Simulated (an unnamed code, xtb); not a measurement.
One start, two levels: TiF3Cl, start shape: seesaw, trans F/F.

```xyz
5

Ti     0.4303    -0.2002    -0.0027
F      1.0861     1.1900     1.4607
F     -0.2255    -1.5904    -1.4660
F      0.3183     1.3611    -1.4358
Cl    -1.6093    -0.7604     1.4437
```
Charge 0, spin multiplicity 1.

With GFN2-xTB in xtb 6.7.1 the first stationary point (minimum) lies 99.7 kcal/mol below the start; the intended bonds are there, in a shape that is tetrahedral; point group C3v.

Problem. What does PBE0-D3(BJ)/def2-TZVP, restricted in the unnamed code give from the same start?

Solution. The same connectivity: the first stationary point (minimum) lies 147.0 kcal/mol below the start; the intended bonds are there, in a shape that is tetrahedral; point group C3v.
Distances (Å): Ti1–F2 1.736, Ti1–F3 1.736, Ti1–F4 1.736, Ti1–Cl5 2.175; angles (°): F2–Ti1–F3 109.2, F2–Ti1–F4 109.2, F2–Ti1–Cl5 109.7, F3–Ti1–F4 109.2, F3–Ti1–Cl5 109.7, F4–Ti1–Cl5 109.7.  Bonds are judged by distance (1.2 times the sum of covalent radii, 1.32 for bridging hydrogen, 1.5 where pieces are held stiffly; atoms across a flat four-ring of two O, N, S or halogen bridges, and doubly bridged s-block atoms, are not joined).
